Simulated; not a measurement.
Cost and result up the ladder for SnMeEt3 (C7H18Sn) (26 atoms). Charge 0, multiplicity 1. Geometry: r2SCAN-D4/def2-SVP.

Cartesian coordinates in Å:
```
Sn -0.008 -0.019 -0.009
C -0.377 -2.145 -0.231
H -0.746 -2.369 -1.244
H -1.130 -2.484 0.496
H 0.549 -2.717 -0.065
C 1.546 0.570 -1.417
C 1.179 0.280 -2.871
H 2.471 0.039 -1.133
H 1.746 1.645 -1.267
H 1.982 0.579 -3.569
H 0.989 -0.793 -3.040
H 0.268 0.821 -3.180
C 0.638 0.368 2.035
C 1.927 -0.362 2.406
H -0.188 0.072 2.705
H 0.755 1.460 2.150
H 2.231 -0.161 3.449
H 1.822 -1.455 2.306
H 2.770 -0.059 1.762
C -1.853 1.061 -0.429
C -2.973 0.744 0.559
H -2.156 0.812 -1.461
H -1.618 2.140 -0.427
H -3.902 1.292 0.322
H -3.226 -0.330 0.561
H -2.697 1.012 1.592
```

The program on 6 threads of AMD EPYC 7R43 on a shared host. Times are rough, and most runs start from the orbitals of an earlier one. ωB97M-V/def2-TZVP serves as the yardstick here, not as an exact answer. Differences are given only for rows in sets of like size (and for xTB, whose basis is part of the method), since another set adds its own error. Binding counts from free atoms at the same level (Sn triplet, C triplet, H doublet; other spins of the atoms weren't run), without zero-point energy or a counterpoise term.

In the def2 sets Sn takes a core potential, while STO-3G treats all electrons; there is no spin–orbit coupling. Correlated methods freeze 11 core orbitals; core or outer-core shells of Sn are correlated, in sets that lack core-valence functions.

Correlated methods converge slowly with the basis.

```
                            level  functions  wall time  binding energy per atom (eV)  difference from ωB97M-V/def2-TZVP (eV)
                        HF/STO-3G         80      1.2 s                          3.88                                       –
                  PBE-D4/def2-SVP        214      3.7 s                          3.96                                       –
                 PBE0-D4/def2-SVP        214        6 s                          3.93                                       –
                 PBE-D4/def2-TZVP        375        7 s                          3.95                                    0.05
                PBE0-D4/def2-TZVP        375       14 s                          3.91                                    0.01
r2SCAN-D4/def2-TZVP (with forces)        375       15 s                          3.89                                    0.00
                    MP2/def2-TZVP        375       17 s                          3.79                                   -0.11
                ωB97M-V/def2-TZVP        375       28 s                          3.89                                    0.00
```
